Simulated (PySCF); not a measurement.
Two-component Hartree-Fock for No⁶³⁺ (nobelium, charge +63)

Start: [Kr] 4d3; 4d3/2 filled at m_j = -1/2, +1/2, +3/2. Calculated with PySCF 2.14 in an even-tempered Gaussian basis (15 s from 12 bohr⁻², ratio 2.8; 14 p from 15 bohr⁻², ratio 2.8; 9 d from 15 bohr⁻², ratio 2.8; 3 f from 56 bohr⁻², ratio 3): generalised Hartree-Fock with the X2C-1e Hamiltonian and a Gaussian nucleus; one run each with spin-orbit coupling (SO) switched off, then screened by Boettger's factors.

```csv
spinor shell,electrons,"ε, spin-free (eV)","ε, screened SO (eV)",weight of nominal j (screened SO),"rms radius, screened SO (bohr)"
1s1/2,2,-154063.5,-153897.7,1.000,0.0129
2s1/2,2,-33258.4,-33200.6,1.000,0.0525
2p1/2,2,-27355.8,-32247.7,1.000,0.0435
2p3/2,4,-27355.8,-25758.8,1.000,0.0544
3s1/2,2,-11427.9,-11405.6,1.000,0.134
3p1/2,2,-9790.1,-10981.5,1.000,0.126
3d3/2,4,-8580.1,-8758.0,1.000,0.125
3d5/2,6,-8580.1,-8443.4,1.000,0.131
4s1/2,2,-5312.6,-5304.1,1.000,0.280
4p1/2,2,-4723.3,-5131.5,1.000,0.272
4p3/2,4,-4723.3,-4579.2,1.000,0.303
4d3/2,3,-4271.4,-4323.5,1.000,0.286
```

**Question.** Where does 3p3/2 lie, and what is the 3p spin-orbit splitting (screened SO)?

**Answer.** At -9379.7 eV, 1601.8 eV above 3p1/2.

```
   quantity     spin-free   screened SO
E (hartree)  -33211.95827  -33397.52773
        M_J           3/2           3/2
       ⟨J²⟩         6.750         3.752
       ⟨L²⟩        12.000         7.709
       ⟨S²⟩         3.750         2.339
```

Each row is a mean over spinors that exchange with the open shell spreads, by up to 19.697 eV (4p1/2).

Breit and QED terms are absent; they matter most for the inner s and p1/2 levels.

Densities and radii are taken from the X2C orbitals without a picture-change correction, which distorts them close to the nucleus.

Without spin-orbit coupling the j labels of p, d and f shells carry no meaning; the spin-free column gives the mean over the occupied spinors of each nl shell, and its ⟨J²⟩ belongs to a mixture of degenerate components.

Of two timed runs behind this, the shorter needed 11 s of wall time and the longer 25 s, on one thread of Arm Neoverse N1. The hosts were shared with other jobs, which can slow a run. Work shared with other runs, such as the integrals, isn't counted.
